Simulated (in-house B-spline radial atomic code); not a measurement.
Hs⁶⁸⁺: [Kr] (4d3/2)4

Computed with a radial B-spline atomic code at the basis-set limit: Dirac-Hartree-Fock, average of the jj configuration, Fermi nucleus of rms radius 5.96664 fm.

Screening seen three ways: the hydrogenic charge with the same mean radius, Z_r = [3n² - l(l+1)]/(2<r>), the one with the same energy, Z_e = n√(-2ε), and Slater's rules. Values are occupation-weighted means over j. An effective charge above Z reflects the relativistic contraction of the inner shells.

```json
{"shell": "1s", "electrons": "2", "ε (eV)": "-178740", "<r> (bohr)": "0.01052", "Z_r": "142.61", "Z_e": "114.62", "Slater": "107.70"}
{"shell": "2s", "electrons": "2", "ε (eV)": "-39285", "<r> (bohr)": "0.04315", "Z_r": "139.06", "Z_e": "107.47", "Slater": "103.85"}
{"shell": "2p", "electrons": "6", "ε (eV)": "-32348", "<r> (bohr)": "0.0423", "Z_r": "118.19", "Z_e": "97.52", "Slater": "103.85"}
{"shell": "3s", "electrons": "2", "ε (eV)": "-13487", "<r> (bohr)": "0.1126", "Z_r": "119.91", "Z_e": "94.45", "Slater": "96.75"}
{"shell": "3p", "electrons": "6", "ε (eV)": "-11550", "<r> (bohr)": "0.1186", "Z_r": "105.40", "Z_e": "87.41", "Slater": "96.75"}
{"shell": "3d", "electrons": "10", "ε (eV)": "-9878.5", "<r> (bohr)": "0.1109", "Z_r": "94.64", "Z_e": "80.84", "Slater": "86.85"}
{"shell": "4s", "electrons": "2", "ε (eV)": "-6305.3", "<r> (bohr)": "0.2286", "Z_r": "105.00", "Z_e": "86.11", "Slater": "80.25"}
{"shell": "4p", "electrons": "6", "ε (eV)": "-5585.3", "<r> (bohr)": "0.244", "Z_r": "94.27", "Z_e": "81.04", "Slater": "80.25"}
{"shell": "4d", "electrons": "4", "ε (eV)": "-5029.2", "<r> (bohr)": "0.2413", "Z_r": "87.01", "Z_e": "76.90", "Slater": "70.95"}
```

The least bound orbital is 4d3/2 at -5029 eV, while the most diffuse is 4p3/2 (<r> = 0.2544 bohr against 0.2413 bohr): energy order and size order differ.

For the 1s electron the small component carries 18.8 % of the norm, the zero-frequency Breit interaction raises the level by 914.8 eV, self-energy by 702.7 eV, and vacuum polarisation lowers it by 229.6 eV.

Cost: the calculation behind this took 0.47 s on one thread (processor not recorded).
